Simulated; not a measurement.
Consider the silylene formation by 1,1-elimination: `N[SiH2][CH2][AlH2]` → `[CH3][AlH2]` + `N[SiH]`.

Computed with an electronic-structure code on PBE0-D4/def2-TZVP structures; ΔE is electronic, products minus reactants. CCSD(T)/CBS adds triple-zeta CCSD(T) − MP2 to the extrapolated MP2 energy (def2 sets, frozen cores). This one scheme is used for every species. DFT in def2-TZVPP. One conformer a species, not always the lowest.

```csv
species,PBE energy (Eh)
`N[SiH2][CH2][AlH2]`,-629.24293
`[CH3][AlH2]`,-283.34047
`N[SiH]`,-345.84427
```

(1) Work out ΔE.

Largest T1 diagnostic among the species: 0.015.

Results:

(1) ΔE = (-283.34047) + (-345.84427) − (-629.24293) = 0.05819 Eh = +36.5 kcal/mol. CCSD(T)/CBS gives +40.9 kcal/mol.

The D4 term adds +3.6 kcal/mol with B3LYP and +2.0 kcal/mol with PBE0; it sums over pairs of atoms, weighted by their polarisabilities, and B3LYP, whose exchange is more repulsive, gets the larger term. From r2SCAN to r2SCAN0 (25 % exact exchange), in def2-TZVPP and without D4, ΔE moves by +1.5 kcal/mol. In def2-TZVPP, CCSD(T) changes the Hartree–Fock value by +1.7 kcal/mol (the triples alone add +0.4 kcal/mol) and MP2 changes it by +5.8 kcal/mol.

B3LYP here is the variant with VWN-RPA as its local correlation; programs differ in this.

Wall times of runs on species here (5 to 12 atoms): PBE0-D4/def2-TZVPP single point (3 runs), 0.96 to 3 s each; PBE0-D4/def2-TZVP vibrational analysis (3 runs), 22 s to 2.1 min each. They ran on 2 to 4 threads of AMD EPYC 7R13 or Arm Neoverse V1 (where recorded). Some hosts were shared, so the times are rough. The program was a development build.
